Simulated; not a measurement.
Reaction (ligand exchange at a B–C bond): `N[SiH2]CBS` + NH₃ → `NBS` + `C[SiH2]N`

Isolated molecules relaxed with PBE0-D4/def2-TZVP; ΔE leaves out vibrations. CCSD(T)/CBS is the MP2 limit (def2-TZVPP, def2-QZVPP) plus CCSD(T) − MP2 in def2-TZVPP, frozen cores. This one scheme is used for every species. DFT in def2-TZVPP. B3LYP here is the variant with VWN-RPA as its local correlation; programs differ in this. Each species was taken in one conformer, which may not be the lowest.

`N[SiH2]CBS`:

Cartesian coordinates in Å:
```
N -0.358 1.156 -1.351
Si -0.585 1.100 0.352
C 0.513 -0.250 1.075
B 0.116 -1.603 0.452
S 0.807 -2.263 -1.059
H -0.556 0.338 -1.908
H -0.594 1.997 -1.852
H -1.984 0.838 0.804
H -0.185 2.434 0.875
H 1.541 0.057 0.862
H 0.336 -0.227 2.155
H -0.759 -2.282 0.904
H 1.708 -1.296 -1.311
```

NH₃:

```xyz
4

N    -0.075   -0.177   -0.206
H     0.200   -0.673    0.632
H     0.707    0.405   -0.478
H    -0.832    0.444    0.052
```

`NBS`:

```xyz
7

N     1.043   -0.013   -0.550
B    -0.281    0.083   -0.133
S    -0.726   -0.327    1.580
H     1.803   -0.302    0.042
H     1.321    0.206   -1.490
H    -1.123    0.434   -0.902
H    -2.036   -0.081    1.454
```

`C[SiH2]N`:

Z-matrix (Å, degrees):
```
C
Si 1 1.871
H 1 1.093 2 111.2
H 1 1.094 2 110.5 3 119.8
H 1 1.093 2 111.2 3 -120.4
N 2 1.720 1 116.4 3 60.2
H 2 1.489 1 108.4 3 -179.4
H 2 1.489 1 108.4 3 -60.3
H 6 1.007 2 120.7 1 73.7
H 6 1.007 2 120.7 1 -73.5
```

| level | ΔE (kJ/mol) |
| --- | --- |
| B3LYP | -102.5 |
| MP2/def2-TZVPP | -86.1 |
| SCS-MP2/def2-TZVPP | -90.5 |
| MP2/CBS(def2) | -85.3 |

Task: What does CCSD(T)/CBS give? (Estimate.)

Result: Computed: -86.2 kJ/mol. The listed levels differ from it by -16.3, 0.1, -4.3, 0.9 kJ/mol.

Largest T1 diagnostic among the species: 0.012.

The D4 term adds +11.4 kJ/mol with B3LYP and +6.6 kJ/mol with PBE0; it sums over pairs of atoms, weighted by their polarisabilities, and B3LYP, whose exchange is more repulsive, gets the larger term. In def2-TZVPP, CCSD(T) changes the Hartree–Fock value by +20.9 kJ/mol (the triples alone add +3.4 kJ/mol) and MP2 changes it by +21.8 kJ/mol.

CCSD(T)/CBS has its own doubt, a few kJ/mol and more with outer-core shells, so smaller differences from it don't rank the levels.

Wall-clock times of runs on species here (4 to 13 atoms): PBE0-D4/def2-TZVPP single point (4 runs), 0.46 to 2.5 s each on 2 to 4 threads; CCSD(T)/def2-QZVPP single point, 10 s on 2 threads; MP2/def2-QZVPP single point (3 runs), 9.5 to 18 s each on 2 to 4 threads; PBE0-D4/def2-TZVP relaxation (4 runs), 2.4 to 63 s each on 2 to 4 threads; CCSD(T)/def2-TZVPP single point (4 runs), 1.6 to 81 s each on 2 to 4 threads; PBE0-D4/def2-TZVP vibrational analysis (3 runs), 7.5 to 96 s each on 2 threads. They ran on AMD EPYC 7R13 or AMD EPYC 9R45 (where recorded). Some hosts were shared with other jobs. The program was a development build.
